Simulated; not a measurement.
Final energies of tin monoxide in kcal/mol relative to the state "singlet", each level at its own relaxed geometry (unnamed code in def2-TZVP with def2 ECPs; open shells unrestricted; singlets unrestricted at PBE, unrestricted at r2SCAN, unrestricted at B3LYP (VWN5), unrestricted at PBE0). Multiplicity 5 is not shown (unconverged, doubtful, dissociated or too high). A few starts can't show that the lowest structure is among them.

The multiplicity alone is fixed; the levels may sit in different spatial states of the open shells. CCSD(T) was run as well and is left out as doubtful (T1 = 0.098).

The structure taken as zero, at PBE0/def2-TZVP with def2 ECPs:

```xyz
2

Sn     0.9089     0.0045     0.0025
O     -0.9089    -0.0045    -0.0025
```
Charge 0, spin multiplicity 1.

```json
[
 {"state": "triplet", "ends at PBE0 as": "bonds of the start (C∞v)", "PBE": "62.0", "r2SCAN": "54.5", "B3LYP (VWN5)": "54.3", "PBE0": "52.0"},
 {"state": "singlet", "ends at PBE0 as": "bonds of the start (C∞v)", "PBE": "0.0", "r2SCAN": "0.0", "B3LYP (VWN5)": "0.0", "PBE0": "0.0"}
]
```

Spin–orbit coupling is left out, which matters for heavy atoms.
